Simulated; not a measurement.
Neutral nobelium, configuration [Rn] 5f14 7s1.5 7p0.5 (fractional occupations, a model configuration). All-electron calculation, Dirac Kohn-Sham, PBEsol, spin-unpolarised, spherical densities, point nucleus; open shells are shared between the two j in proportion to 2j + 1. Program: a radial shooting solver on a logarithmic mesh with Libxc functionals.

Spin-orbit splittings of the eigenvalues, e(l+1/2) - e(l-1/2), with zeta = 2 splitting/(2l+1) and mean radii in bohr:

| shell | occ. | splitting (eV) | zeta (eV) | <r> j=l-1/2 | <r> j=l+1/2 |
|---|---|---|---|---|---|
| 2p | 6 | 6497 | 4331 | 0.03803 | 0.04975 |
| 3p | 6 | 1537 | 1025 | 0.1168 | 0.1378 |
| 3d | 10 | 289.9 | 116.0 | 0.1180 | 0.1240 |
| 4p | 6 | 421.1 | 280.7 | 0.2665 | 0.3061 |
| 4d | 10 | 73.66 | 29.46 | 0.2992 | 0.3104 |
| 4f | 14 | 20.70 | 5.916 | 0.2921 | 0.2974 |
| 5p | 6 | 111.1 | 74.10 | 0.5609 | 0.6439 |
| 5d | 10 | 16.25 | 6.500 | 0.7008 | 0.7290 |
| 5f | 14 | 2.332 | 0.6663 | 1.038 | 1.086 |
| 6p | 6 | 16.56 | 11.04 | 1.348 | 1.652 |
| 7p | 0.5 | 0.6913 | 0.4609 | 5.128 | 6.446 |

The run behind this took 0.25 s (wall time) on one thread (processor not recorded).
